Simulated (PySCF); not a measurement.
C₅H₁₅N₂Si, charge -1, singlet, geometry from GFN2-xTB (a state made from the parent by changing its charge) (in this run its highest filled SCF level lies above zero, so its values depend strongly on the basis, on diffuse functions most of all); SVWN5/STO-3G (PySCF).

Here is a job for PySCF.
```python
from pyscf import gto, scf, dft

mol = gto.Mole()
mol.atom = '''
    C     2.296184   -1.766060   -0.477634
    N     0.919147   -1.411609   -0.348589
    Si    0.367123    0.107680   -0.007128
    C     0.963232    1.600382   -1.088890
    C     0.643553    0.836469    1.787345
    N    -1.380046    0.070996   -0.267206
    C    -2.138662    1.233041    0.054757
    C    -2.048117   -1.128763    0.119652
    H     2.366824   -2.788635   -0.879331
    H     2.873108   -1.112344   -1.158917
    H     2.845069   -1.762582    0.483834
    H     2.028396    1.476363   -1.274342
    H     0.831702    2.581448   -0.635371
    H     0.468779    1.608951   -2.056793
    H     1.704254    0.948939    2.007784
    H     0.234211    0.153893    2.531060
    H     0.174544    1.807507    1.945270
    H    -2.348183    1.330691    1.139596
    H    -1.603159    2.122027   -0.269085
    H    -3.115376    1.210851   -0.457062
    H    -2.293170   -1.149886    1.199289
    H    -2.993946   -1.245386   -0.433038
    H    -1.383623   -1.955479   -0.103926
'''
mol.basis = 'sto-3g'
mol.charge = -1
mol.spin = 0
mol.verbose = 4
mol.build()

mf = dft.RKS(mol)
mf.xc = 'lda,vwn'
mf.kernel()
mf.analyze()
```

It wrote (shortened):

```
PySCF version 2.14.0

[INPUT] verbose = 4
[INPUT] num. atoms = 23
[INPUT] num. electrons = 74
[INPUT] charge = -1
[INPUT] spin (= nelec alpha-beta = 2S) = 0
[INPUT] symmetry False subgroup None
[INPUT] Mole.unit = angstrom
[INPUT] Symbol           X                Y                Z      unit          X                Y                Z       unit  Magmom
[...]
nuclear repulsion = 495.621360648702
number of shells = 41
number of NR pGTOs = 177
number of NR cGTOs = 59
basis = sto-3g
ecp = {}

******** <class 'pyscf.dft.rks.RKS'> ********
method = RKS
initial guess = minao
damping factor = 0
level_shift factor = 0
DIIS = <class 'pyscf.scf.diis.CDIIS'>
diis_start_cycle = 1
diis_space = 8
diis_damp = 0
SCF conv_tol = 1e-09
SCF conv_tol_grad = None
SCF max_cycles = 50
direct_scf = True
direct_scf_tol = 1e-13
XC library pyscf.dft.libxc version 7.1.2
    S. Lehtola, C. Steigemann, M. J. T. Oliveira, and M. A. L. Marques,  SoftwareX 7, 1–5 (2018)
XC functionals = lda,vwn
    P. A. M. Dirac,  Math. Proc. Cambridge Philos. Soc. 26, 376 (1930)
    F. Bloch,  Z. Phys. 57, 545 (1929)
    S. H. Vosko, L. Wilk, and M. Nusair,  Can. J. Phys. 58, 1200 (1980)
radial grids:
    Treutler-Ahlrichs [JCP 102, 346 (1995); DOI:10.1063/1.469408] (M4) radial grids

becke partition: Becke, JCP 88, 2547 (1988); DOI:10.1063/1.454033
pruning grids: <function nwchem_prune>
grids dens level: 3
symmetrized grids: False
atomic radii adjust function: <function treutler_atomic_radii_adjust>
small_rho_cutoff = 0
Set gradient conv threshold to 3.16228e-05
Initial guess from minao.
tot grids = 264696
init E= -587.650368400608
[...]
cycle= 1 E= -586.962023435512  delta_E= 0.688  |g|= 0.921  |ddm|= 5.87
[...]
cycle= 2 E= -585.421137263113  delta_E= 1.54  |g|= 2.44  |ddm|= 5.13
[...]
cycle= 3 E= -587.185041597245  delta_E= -1.76  |g|= 0.506  |ddm|= 4.29
[...]
cycle= 4 E= -587.262419476151  delta_E= -0.0774  |g|= 0.152  |ddm|= 0.989
[...]
cycle= 5 E= -587.269106815941  delta_E= -0.00669  |g|= 0.0349  |ddm|= 0.211
[...]
cycle= 6 E= -587.269473333946  delta_E= -0.000367  |g|= 0.0107  |ddm|= 0.0512
[...]
cycle= 7 E= -587.269511395559  delta_E= -3.81e-05  |g|= 0.00308  |ddm|= 0.0189
[...]
cycle= 8 E= -587.269514605378  delta_E= -3.21e-06  |g|= 0.000486  |ddm|= 0.00552
[...]
cycle= 9 E= -587.269514676497  delta_E= -7.11e-08  |g|= 0.000155  |ddm|= 0.00093
[...]
cycle= 10 E= -587.269514684168  delta_E= -7.67e-09  |g|= 2.85e-05  |ddm|= 0.00027
[...]
cycle= 11 E= -587.269514684413  delta_E= -2.45e-10  |g|= 9.88e-06  |ddm|= 5.5e-05
[...]
Extra cycle  E= -587.269514684371  delta_E= 4.16e-11  |g|= 1.52e-05  |ddm|= 3.99e-05
converged SCF energy = -587.269514684371
**** SCF Summaries ****
Total Energy =                        -587.269514684371302
Nuclear Repulsion Energy =             495.621360648702080
One-electron Energy =                -1812.394212623808926
Two-electron Energy =                  729.503337290735431
Two-electron Coulomb Energy =          793.674960417568514
DFT Exchange-Correlation Energy =      -64.171623126833040
HOMO-LUMO gap [eV] =                     5.871441185603567
**** MO energy ****
[...]
 ** Mulliken pop on meta-lowdin orthogonal AOs  **
 ** Mulliken pop  **
 ** Mulliken atomic charges  **
charge of    0C =     -0.12292
charge of    1N =     -0.57590
charge of    2Si =      0.62822
charge of    3C =     -0.35833
charge of    4C =     -0.36253
charge of    5N =     -0.29051
charge of    6C =     -0.12200
charge of    7C =     -0.12964
charge of    8H =      0.00342
charge of    9H =     -0.00880
charge of   10H =     -0.01127
charge of   11H =      0.02896
charge of   12H =      0.02179
charge of   13H =      0.02909
charge of   14H =      0.02440
charge of   15H =      0.02427
charge of   16H =      0.01999
charge of   17H =      0.01715
charge of   18H =      0.04890
charge of   19H =      0.02640
charge of   20H =      0.01401
charge of   21H =      0.02183
charge of   22H =      0.07346

WARN: System has nonzero charge -1; the dipole moment is origin-dependent.
Location of origin: [0. 0. 0.]

Dipole moment(X, Y, Z, Debye): -2.25419,  2.83084,  1.12502
```
